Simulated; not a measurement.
Problem. The mean radii <r> (bohr) of the occupied orbitals of an atom or ion are listed with their occupations. Calculated with a radial shooting solver on a logarithmic mesh with Libxc functionals: scalar-relativistic Kohn-Sham, SCAN, spin-polarised, spherical densities, finite nucleus; meta-GGA in the generalised Kohn-Sham scheme; Fermi nuclear charge, rms radius of each element as measured or else 0.836 A^(1/3) + 0.57 fm.

orbital  occ.       <r>
1s          2  0.008799
2s          2   0.03705
2p          6   0.03875
3s          2   0.09755
3p          6    0.1092
3d         10    0.1015
4s          2    0.2081
4p          6    0.2383
4d         10    0.2468
4f         14    0.2331
5s          2    0.4076
5p          6    0.4775
5d         10    0.5342
6s          2    0.8054
5f         14    0.6106
6p          6     1.002
6d         10     1.299
7s          2     1.812
7p          6     2.683

Name the element and its charge. Open shells, if any, are filled with parallel spins first.

Solution. Z = 118, oganesson, charge 0: Og in [Rn] 5f14 6d10 7s2 7p6. The 1s radius gives Z: for a bare nucleus <r> = (2 gamma + 1)/(2Z) with gamma = sqrt(1 - (Z/c)^2), 0.008546 bohr for Z = 118, and screening makes it slightly larger (0.008799 here). The occupations add up to 118, and the charge is Z minus that.

Timing: the calculation behind this needed 0.51 s of wall time on one thread (processor not recorded).
